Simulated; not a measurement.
Input:

Input:
```yaml
crystal:
  periodic: [false, false, false]
  atoms:
    - {symbol: Mg, position_ang: [0.76862717, 0.74646260, 1.00834911]}
    - {symbol: Cl, position_ang: [0.69058726, -0.01949835, -1.26968230]}
    - {symbol: Cl, position_ang: [-1.23314762, -0.50741643, 0.55790645]}
basis:
  gaussian:
    orbitals: def2-SVPD
magnetization: {spin_polarized: true, initial_magnetization: 2}
correlation: {method: ccsd_t, electrons: outside_noble_gas}
output: {forces: true}
```

Q: Predict the final energy.

A: -1118.63458 Eh (CCSD(T)/def2-SVPD). The basis has 75 functions.
